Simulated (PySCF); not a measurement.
Here is a job for PySCF. The cation's C–F bond is stretched far beyond its equilibrium length, and the state is a singlet. SCF-reference values come from the RHF step, before CASSCF.
```python
from pyscf import gto, scf, mcscf
import numpy

mol = gto.M(
    atom='''
F    -0.07453400    2.60206525   -0.03446868
C    -0.00783671    0.27358813   -0.00362413
Cl    1.47350497   -0.42079550    0.04394870
Cl   -1.44697337   -0.50545200   -0.03167901
''',
    basis='6-31g',
    charge=1,
    verbose=4,
)

mf = scf.RHF(mol)
mf.kernel()
mc = mcscf.CASSCF(mf, 3, 2)
mc.fix_spin_(ss=0.0)
mc = mc.newton()
mc.kernel()
occ = numpy.linalg.eigvalsh(mc.fcisolver.make_rdm1(mc.ci, mc.ncas, mc.nelecas))[::-1]
ss = mc.fcisolver.spin_square(mc.ci, mc.ncas, mc.nelecas)[0]
print('natural occupations', occ.round(4), ' <S^2>', round(ss, 4))
```

Task: Estimate the number of basis functions that PySCF with CASSCF(2,3)/6-31G returns for this input.

Result: 44

Task: Give the SCF-reference HOMO energy at the level CASSCF(2,3)/6-31G.

Result: -18.49 eV

Task: What SCF-reference Mulliken (on the basis functions themselves) charges in atom order does CASSCF(2,3)/6-31G give?

Result: F1 -0.05, C2 -0.10, Cl3 0.57, Cl4 0.57

Task: What is the computed total energy (CASSCF(2,3)/6-31G)?

Result: -1055.6685 Eh

Task: Give the SCF-reference HOMO-LUMO gap at the level CASSCF(2,3)/6-31G.

Result: 9.60 eV
